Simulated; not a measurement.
A set of 12 reactions (group exchange), with CCSD(T)/CBS values in kJ/mol:

```csv
reaction,ΔE
`C[O][Al]([NH2])[SH]` + `CC(N)(F)F` → `C[O][Al]([CH3])[NH2]` + `NC(F)(F)S`,155.1
`C=C([SiH3])[SiH2]C` + SiH₄ → `C=C([SiH3])[SiH2][SiH3]` + CH₄,-6.2
`C[B]([InH2])CF` + `C=C` → `C=C[B](C)[InH2]` + `CF`,-9.6
`CO[SiH2][SiH2]F` + `C=C` → `C=C[SiH2][SiH2]F` + CH₃OH,80.0
`C[O][Al]([CH3])[Cl]` + `FC(F)=CC(F)F` → `C[O][Al]([F])[Cl]` + `C/C(F)=C/C(F)F`,-220.9
`BN[CH2][GaH2]` + `[CH3][AlH2]` → `BNC[CH2][AlH2]` + `[GaH3]`,7.5
`[NH2][InH][AlH][OH]` + `CBr` → `[CH3][AlH][OH]` + `[NH2][InH][Br]`,-161.3
`N[CH](O)[InH2]` + CH₄ → `C[CH](O)[InH2]` + NH₃,-5.2
`COC(=S)CCl` + CH₄ → `CC(=S)CCl` + CH₃OH,2.6
`[AlH2][c]1ccccc1` + `OC(F)F` → `F[CH](F)[AlH2]` + `Oc1ccccc1`,86.8
`[OH][GeH2][S][GaH2]` + `C[SiH](O)F` → `[OH][GeH2][CH2][SiH](O)F` + `[SH][GaH2]`,67.9
`C[O][Al]([NH2])[SH]` + `CC` → `C[CH2][Al]([SH])[O]C` + NH₃,94.8
```

Computed with an electronic-structure code on PBE0-D4/def2-TZVP structures; ΔE is electronic, products minus reactants. CBS: MP2 limit from def2 TZ/QZ plus the TZ coupled-cluster correction, frozen cores. This one scheme is used for every species. DFT in def2-TZVPP. B3LYP here is the variant with VWN-RPA as its local correlation; programs differ in this. def2 core potentials past Kr. For Br, Ga, Ge, In outer-core shells are correlated without core-valence functions, which leaves a few kJ/mol of doubt a bond. Scalar relativity is left out up to krypton. Each species was taken in one conformer, which may not be the lowest. Close contacts that the SMILES don't draw, and that count in the energies: Al···N 2.27 Å in `BNC[CH2][AlH2]`; Al···F 1.96 Å in `F[CH](F)[AlH2]`; Ga···O 2.10 Å in `[OH][GeH2][S][GaH2]`.

(1) Give the mean, mean absolute and largest difference (level minus CCSD(T)/CBS, kJ/mol) for: PBE-D4, PBE0-D4, B3LYP-D4, ωB97X-V, r2SCAN, PBE0, B3LYP, SCS-MP2/def2-TZVPP, CCSD/def2-TZVPP, HF/def2-QZVPP, MP2/def2-QZVPP, HF/CBS(def2), MP2/CBS(def2), CCSD/CBS(def2). (An estimate is asked.)

The largest T1 diagnostic in the set is 0.016, for `[NH2][InH][AlH][OH]` (customary mark 0.02).

CCSD(T)/CBS is a level of theory with its own doubt, and the functionals carry their triple-zeta basis error, so these figures describe this set and don't rank the functionals.

Results:

(1) The program gave:
```csv
level,mean,mean absolute,largest
PBE-D4,0.7,11.8,29.7
PBE0-D4,1.3,6.9,22.8
B3LYP-D4,2.4,5.8,13.5
ωB97X-V,2.3,4.8,16.3
r2SCAN,2.3,7.0,18.0
PBE0,2.1,6.2,23.2
B3LYP,3.8,7.2,13.5
SCS-MP2/def2-TZVPP,2.5,4.0,9.2
CCSD/def2-TZVPP,2.5,3.1,9.6
HF/def2-QZVPP,6.1,10.1,23.2
MP2/def2-QZVPP,0.4,3.5,8.1
HF/CBS(def2),6.1,10.1,22.8
MP2/CBS(def2),-0.2,3.5,-8.1
CCSD/CBS(def2),0.5,2.2,-4.5
```

Wall times of runs on species here (4 to 15 atoms): PBE-D4/def2-TZVPP single point (42 runs), 0.3 to 6.5 s each on 2 to 4 threads, plus one NVIDIA H100 GPU for 4 of the runs; wB97X-V/def2-TZVPP single point (42 runs), 0.75 to 14 s each on 2 to 4 threads, plus one NVIDIA H100 GPU for 4 of the runs; MP2/def2-QZVPP single point (33 runs), 4.6 to 62 s each on 2 to 4 threads, plus one NVIDIA H100 GPU for 4 of the runs; PBE0-D4/def2-TZVP vibrational analysis (38 runs), 1.7 s to 4.5 min each on 2 to 4 threads, plus one NVIDIA H100 GPU for one of the runs. They ran on various AMD EPYC, Arm Neoverse and Intel Xeon processors (where recorded). Some hosts and some GPUs were shared, and the program was a development build.
